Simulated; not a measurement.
Reaction (formal exchange of groups at the Si–Cl bond): `Cl[SiH2]I` + `CCC` → `CC[SiH2]I` + `CCl`

Computed with an electronic-structure code on PBE0-D4/def2-TZVP structures; ΔE is electronic, products minus reactants. CBS: MP2 limit from def2 TZ/QZ plus the TZ coupled-cluster correction, frozen cores. This one scheme is used for every species. DFT in def2-TZVPP. B3LYP here is the variant with VWN-RPA as its local correlation; programs differ in this. Elements past krypton have def2 core potentials. For I outer-core shells are correlated without core-valence functions, which leaves a few kJ/mol of doubt a bond. One conformer a species, not always the lowest.

```json
{"level": "PBE-D4", "ΔE (kJ/mol)": "114.2", "difference from CCSD(T)/CBS": "-5.1"}
{"level": "r2SCAN-D4", "ΔE (kJ/mol)": "120.4", "difference from CCSD(T)/CBS": "1.1"}
{"level": "PBE0-D4", "ΔE (kJ/mol)": "117.4", "difference from CCSD(T)/CBS": "-1.9"}
{"level": "B3LYP-D4", "ΔE (kJ/mol)": "117.5", "difference from CCSD(T)/CBS": "-1.8"}
{"level": "ωB97X-V", "ΔE (kJ/mol)": "117.6", "difference from CCSD(T)/CBS": "-1.7"}
{"level": "ωB97M-V", "ΔE (kJ/mol)": "118.6", "difference from CCSD(T)/CBS": "-0.7"}
{"level": "B2PLYP", "ΔE (kJ/mol)": "120.0", "difference from CCSD(T)/CBS": "0.7"}
{"level": "PBE", "ΔE (kJ/mol)": "114.9", "difference from CCSD(T)/CBS": "-4.4"}
{"level": "r2SCAN", "ΔE (kJ/mol)": "120.9", "difference from CCSD(T)/CBS": "1.6"}
{"level": "PBE0", "ΔE (kJ/mol)": "118.2", "difference from CCSD(T)/CBS": "-1.1"}
{"level": "B3LYP", "ΔE (kJ/mol)": "118.6", "difference from CCSD(T)/CBS": "-0.7"}
{"level": "HF/def2-TZVPP", "ΔE (kJ/mol)": "124.6", "difference from CCSD(T)/CBS": "5.3"}
{"level": "MP2/def2-TZVPP", "ΔE (kJ/mol)": "122.2", "difference from CCSD(T)/CBS": "2.9"}
{"level": "SCS-MP2/def2-TZVPP", "ΔE (kJ/mol)": "120.4", "difference from CCSD(T)/CBS": "1.1"}
{"level": "CCSD/def2-TZVPP", "ΔE (kJ/mol)": "119.2", "difference from CCSD(T)/CBS": "-0.1"}
{"level": "CCSD(T)/def2-TZVPP", "ΔE (kJ/mol)": "117.7", "difference from CCSD(T)/CBS": "-1.6"}
{"level": "HF/def2-QZVPP", "ΔE (kJ/mol)": "124.8", "difference from CCSD(T)/CBS": "5.5"}
{"level": "MP2/def2-QZVPP", "ΔE (kJ/mol)": "123.2", "difference from CCSD(T)/CBS": "3.9"}
{"level": "SCS-MP2/def2-QZVPP", "ΔE (kJ/mol)": "121.4", "difference from CCSD(T)/CBS": "2.1"}
{"level": "HF/CBS(def2)", "ΔE (kJ/mol)": "124.9", "difference from CCSD(T)/CBS": "5.6"}
{"level": "MP2/CBS(def2)", "ΔE (kJ/mol)": "123.8", "difference from CCSD(T)/CBS": "4.5"}
{"level": "CCSD/CBS(def2)", "ΔE (kJ/mol)": "120.8", "difference from CCSD(T)/CBS": "1.5"}
{"level": "CCSD(T)/CBS", "ΔE (kJ/mol)": "119.3", "difference from CCSD(T)/CBS": "0"}
```

Largest T1 diagnostic among the species: 0.008.

From PBE to PBE0 (25 % exact exchange), in def2-TZVPP and without D4, ΔE moves by +3.3 kJ/mol.

CCSD(T)/CBS has its own doubt, a few kJ/mol and more with outer-core shells, so smaller differences from it don't rank the levels.

Wall times of runs on species here (5 to 11 atoms): PBE0-D4/def2-TZVPP single point (4 runs), 1.3 to 3.8 s each on 2 to 4 threads; B3LYP-D4/def2-TZVPP single point (4 runs), 1.8 to 6 s each on 2 to 4 threads; B97M-V/def2-TZVPP single point (3 runs), 3.5 to 9 s each on 2 threads; PBE0-D4/def2-TZVP relaxation (4 runs), 6.5 to 30 s each on 2 to 4 threads; MP2/def2-QZVPP single point (3 runs), 6 to 27 s each on 2 to 4 threads; CCSD(T)/def2-TZVPP single point (4 runs), 3 s to 4.4 min each on 2 to 4 threads. The processor was Arm Neoverse V1 (where recorded). Some hosts were shared, and the program was a development build.
